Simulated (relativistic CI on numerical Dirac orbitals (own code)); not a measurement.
One change at a time: Lv79+

Base calculation: Dirac-Coulomb-Breit CI, orbitals from a KLI potential per configuration, a model potential for QED, unscaled Slater integrals.

Configurations in the expansion (outside the closed core [Ar] 3d10): 4s²4p⁶4d, 4s²4p⁶4f, 4s²4p⁵4d², 4s²4p⁵4d4f, 4s4p⁶4d², 4s4p⁶4d4f, 4s²4p⁶5s, 4s²4p⁶5p, 4p⁶4d³, 4p⁵4d⁴, 4p⁵4d³4f, 4s4p⁶4f², 4s4p⁵4f³, 4p⁶4f³. Double excitations out of closed p, d and f shells are left out; levels of such configurations are missing from the list, as are those of other unlisted configurations, and high levels can miss mixing partners.

The lowest level and the first level of each name with at least 55 % of one term (blank where a level has no safe partner in the second run):

| Level | Base (eV) | Shift (eV) |
| --- | --- | --- |
| 4s²4p⁶4d ²D3/2 | 0.000 | 0.000 |
| 4s²4p⁶4d ²D5/2 | 194.847 | +0.072 |
| 4s²4p⁵4d² ⁴D°1/2 | 322.460 | -2.019 |
| 4s²4p⁵4d² ⁴G°9/2 | 511.192 | -1.717 |
| 4s²4p⁵4d² ²H°11/2 | 519.748 | -1.664 |
| 4s²4p⁵4d² ²G°9/2 | 534.963 | -1.919 |
| 4s²4p⁵4d² ²P°1/2 | 568.682 | -1.891 |
| 4s²4p⁶4f ²F°5/2 | 598.343 | -2.012 |
| 4s²4p⁶4f ²F°7/2 | 632.226 | -1.900 |
| 4s²4p⁵4d² ⁴G°11/2 | 705.051 | -1.650 |
| 4s²4p⁵4d4f ⁴G5/2 | 867.102 |  |
| 4s²4p⁵4d4f ⁴D1/2 | 886.489 |  |

At this charge energies of transitions that change n are usually good to better than 1 %, and those within a shell (Δn = 0) to a few per cent.

Q: One thing was changed in a second run, which moved the levels as shown. Which?
A. QED terms removed
B. only the first 3 configurations
C. Breit term removed
D. configuration mixing switched off

A: B. Only the first 3 configurations. With fewer configurations the levels that remain lose their mixing partners.

LS names give the leading component of a level, which can be under half, so a name can repeat, a term be missing and a line seem to break the LS rules.

Timing: of two timed runs behind this, the shorter took 0.11 s of wall time and the longer 1.2 s, on one thread of Intel Xeon 6975P-C (Granite Rapids). The hosts were shared, so the times are rough.
